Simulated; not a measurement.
A geometry optimisation was started from the structure below. FH4O2Si2, drawn as [O][Si@](O)(F)[SiH3].

```xyz
9

O     -1.7817     0.9083     0.4888
Si     1.3154     0.0475     0.0776
F     -1.2681    -0.8115    -1.6341
O     -1.1973    -1.7903     0.9642
Si    -0.8613    -0.4404    -0.0401
H     -1.5791     1.6228    -0.1664
H      1.6020     1.2057    -0.7817
H      1.6692     0.3675     1.4684
H      2.1008    -1.1095    -0.3768
```
Charge 0, spin multiplicity 2.

The numbers are results of PBE/def2-TZVP, unrestricted, not measurements.

After 67 energy evaluations the energy has fallen by 54.3 kcal/mol and it rearranges, SMILES O[Si](F)O[SiH3]. Against the intended bonding: No longer counted as bonds: Si2–Si5 (2.23 → 3.13 Å). Newly counted as bonds: Si2–O4 (3.24 → 1.66 Å). The end point (C1): minimum.

Final geometry:
Bond lengths (Å): O1–Si5 1.658, O1–H6 0.971, Si2–O4 1.664, Si2–H7 1.495, Si2–H8 1.493, Si2–H9 1.491, F3–Si5 1.618, O4–Si5 1.634; angles (°): Si5–O1–H6 116.2, O4–Si2–H7 110.2, O4–Si2–H8 109.7, O4–Si2–H9 107.4, H7–Si2–H8 109.6, H7–Si2–H9 109.8, H8–Si2–H9 110.1, Si2–O4–Si5 143.4, O1–Si5–F3 110.4, O1–Si5–O4 107.1, F3–Si5–O4 107.4.

Another start of this set ends 4.00 kcal/mol lower at this level (O[Si@@H](F)O[SiH2]; C1). At the end point <S²> = 0.75. Bonds are judged by distance (1.2 times the sum of covalent radii, 1.32 for bridging hydrogen, 1.5 where pieces are held stiffly; atoms across a flat four-ring of two O, N, S or halogen bridges, and doubly bridged s-block atoms, are not joined).
